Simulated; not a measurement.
All-electron atom: the protactinium ion Pa4+ in [Rn] 5f1 (the NIST ground configuration). Calculated with a radial shooting solver on a logarithmic mesh with Libxc functionals: non-relativistic Kohn-Sham, PBE, spin-polarised, spherical densities, point nucleus; open shells are filled with parallel spins first (spin-orbit coupling, left out, can overturn this in heavy ions); relativity is left out, which matters for an element this heavy.

Normalised radial functions P(r) = r R(r), r in bohr:

r,5d down,6s up,6p down
0.0006411,0.0000,0.0198,0.0003
0.0008689,0.0000,0.0263,0.0006
0.001168,0.0000,0.0343,0.0010
0.001583,0.0000,0.0447,0.0019
0.002146,0.0001,0.0574,0.0034
0.002885,0.0002,0.0718,0.0059
0.00391,0.0006,0.0878,0.0103
0.005299,0.0013,0.1029,0.0177
0.007181,0.0031,0.1129,0.0298
0.009655,0.0071,0.1117,0.0479
0.01308,0.0159,0.0907,0.0746
0.01773,0.0344,0.0414,0.1089
0.02384,0.0697,-0.0347,0.1436
0.03231,0.1347,-0.1250,0.1646
0.04379,0.2378,-0.1824,0.1432
0.05935,0.3691,-0.1431,0.0524
0.07979,0.4709,0.0154,-0.0941
0.1081,0.4361,0.2125,-0.2194
0.1466,0.1463,0.2327,-0.1768
0.197,-0.3310,-0.0322,0.0695
0.267,-0.6795,-0.3398,0.3113
0.3619,-0.4577,-0.2195,0.1975
0.4905,0.3273,0.2996,-0.2463
0.6595,1.0641,0.5204,-0.4835
0.8938,1.2069,0.0132,-0.1188
1.211,0.7862,-0.7249,0.5546
1.629,0.3237,-0.9428,0.8923
2.207,0.0759,-0.6084,0.7020
2.991,0.0090,-0.2102,0.3094
4.054,0.0004,-0.0361,0.0728
5.45,0.0000,-0.0027,0.0082
7.387,0.0000,-0.0001,0.0003

5d down: eigenvalue -137.30 eV, 2 radial nodes at r = 0.162, 0.438 bohr, <r> = 0.896 bohr, 90 % of the charge inside 1.30 bohr. 6s up: eigenvalue -69.620 eV, 5 radial nodes at r = 0.0211, 0.0780, 0.192, 0.415, 0.898 bohr, <r> = 1.66 bohr, 90 % of the charge inside 2.33 bohr. 6p down: eigenvalue -54.974 eV, 4 radial nodes at r = 0.0665, 0.184, 0.419, 0.944 bohr, <r> = 1.83 bohr, 90 % of the charge inside 2.59 bohr.

Timing: the run behind this took 0.26 s of wall time on one thread (processor not recorded).
